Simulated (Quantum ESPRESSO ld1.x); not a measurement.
Values are calculated unless marked as measured or tabulated.
Species: Es3+. Configuration: [Rn] 5f10.

Code: ld1.x of Quantum ESPRESSO 7.5. Model: Dirac Kohn-Sham, PBE, spin-unpolarised, spherical densities, point nucleus; open shells fill j = l - 1/2 first.

Energy parts (eV):
part                    energy
total                  -925337
kinetic                1191001
electron-nucleus      -2439850
Hartree                 338470
exchange-correlation    -14959

Orbitals (lengths in bohr, moments of r in powers of bohr; <r^-3> diverges for s and p1/2; r(max) is where P^2 peaks):
orbital,occ.,eigenvalue (eV),r(max),<1/r>,<r^-3>,small-component weight
1s1/2,2,-139001.632,0.007033,142.0,-,1.52e-01
2s1/2,2,-26732.578,0.04315,36.48,-,3.64e-02
2p1/2,2,-25821.673,0.03012,36.29,-,3.65e-02
2p3/2,4,-20263.995,0.04002,24.82,46280,2.98e-02
3s1/2,2,-6922.780,0.1224,13.12,-,1.26e-02
3p1/2,2,-6511.748,0.1129,12.99,-,1.26e-02
3p3/2,4,-5206.398,0.1323,9.940,11860,1.06e-02
3d3/2,4,-4581.123,0.1011,9.844,2126,1.05e-02
3d5/2,6,-4328.870,0.1062,9.283,1562,1.00e-02
4s1/2,2,-1857.840,0.2716,5.621,-,4.71e-03
4p1/2,2,-1669.300,0.2670,5.498,-,4.60e-03
4p3/2,4,-1316.556,0.3039,4.455,3260,3.84e-03
4d3/2,4,-1024.725,0.2906,4.282,557.4,3.63e-03
4d5/2,6,-961.877,0.3008,4.084,397.3,3.45e-03
4f5/2,6,-577.380,0.2516,3.843,102.5,3.11e-03
4f7/2,8,-560.038,0.2560,3.769,94.93,3.04e-03
5s1/2,2,-447.411,0.5538,2.544,-,1.62e-03
5p1/2,2,-370.453,0.5659,2.427,-,1.52e-03
5p3/2,4,-279.940,0.6396,2.029,831.5,1.23e-03
5d3/2,4,-168.727,0.6782,1.811,121.6,1.02e-03
5d5/2,6,-155.304,0.7013,1.732,85.02,9.55e-04
5f5/2,6,-34.423,0.8350,1.229,11.83,5.16e-04
5f7/2,4,-32.524,0.8522,1.194,10.62,4.91e-04
6s1/2,2,-86.527,1.160,1.067,-,4.00e-04
6p1/2,2,-63.439,1.255,0.9503,-,3.23e-04
6p3/2,4,-48.695,1.460,0.7841,127.5,2.33e-04

The highest occupied level is 5f7/2 at -32.524 eV. Summed over all electrons, <r^2> = 48.67 bohr^2, which gives a Langevin (diamagnetic) susceptibility term of -38.5 x 10^-6 cm^3/mol. For comparison, the ionisation energy in NIST's Atomic Spectra Database is 38.8 eV (semi-empirical). In exact Kohn-Sham theory the highest level is minus the ionisation energy, but local and semilocal functionals leave it too shallow, through self-interaction and a potential that decays too fast; potentials with the right tail come closer. The density falls to 0.001 e/bohr^3 at r = 3.36 bohr.

Run on one thread of a shared host, so times are rough (Intel(R) Xeon(R) Processor @ 2.60GHz): 0.88 s of CPU time, 0.91 s wall, 30 iterations on 2151 mesh points.

Beside tabulated values, note that spin-unpolarised runs miss the spin-polarisation part of the exchange energy of open shells.
